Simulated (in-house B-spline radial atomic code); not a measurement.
Ionising Fm5+ with different functionals

Computed with a B-spline radial code for spherical atoms: four-component Dirac-Coulomb Hamiltonian, Fermi nucleus of rms radius 5.88517 fm, spin-restricted, spherical fractional occupations for the functionals, and exact exchange of hybrids averaged over the configuration. The ionisation energy is the difference of two self-consistent energies, [Rn] 5f9 → [Rn] 5f8, without Breit or QED terms; ε is the level of the shell that loses the electron (mean over j). The electron is taken from both j subshells in proportion to 2j + 1, so the result is a j average, not the step between ground levels.

```csv
method,rung,ΔSCF (eV),-ε(5f) (eV)
B3LYP,global hybrid,78.12,71.11
PBE0,global hybrid,?,?
BHandHLYP,global hybrid,?,?
wB97X,range-separated hybrid,77.96,74.06
```

Q: What does BHandHLYP give?

A: ΔSCF 77.54 eV, and -ε(5f) = 74.16 eV.

Q: What does PBE0 give?

A: ΔSCF 78.14 eV, and -ε(5f) = 71.72 eV.

Q: Among the functionals, which spreads more, the ΔSCF values or the orbital energies?

A: The orbital energies: ΔSCF values span about 0.60 eV and the orbital energies 3.05 eV; here energy differences depend much less on the functional than eigenvalues do.

Q: How do they compare with the NIST value?

A: NIST lists 74 eV ± 2 (tabulated theory, ground level to ground level). Errors run from +3.54 to +4.14 eV. The correlated functionals all miss on the same side by more than they spread, so the cause is common to them (Breit-QED terms, spin polarisation, the choice among j levels, multiplet and fine-structure energies, or a listed next ion that isn't the cheapest removal here) and closeness doesn't rank the functionals.

Time and hardware: 4 timed runs behind this took 2.5 to 10 s of wall time each, on one thread (processor not recorded).
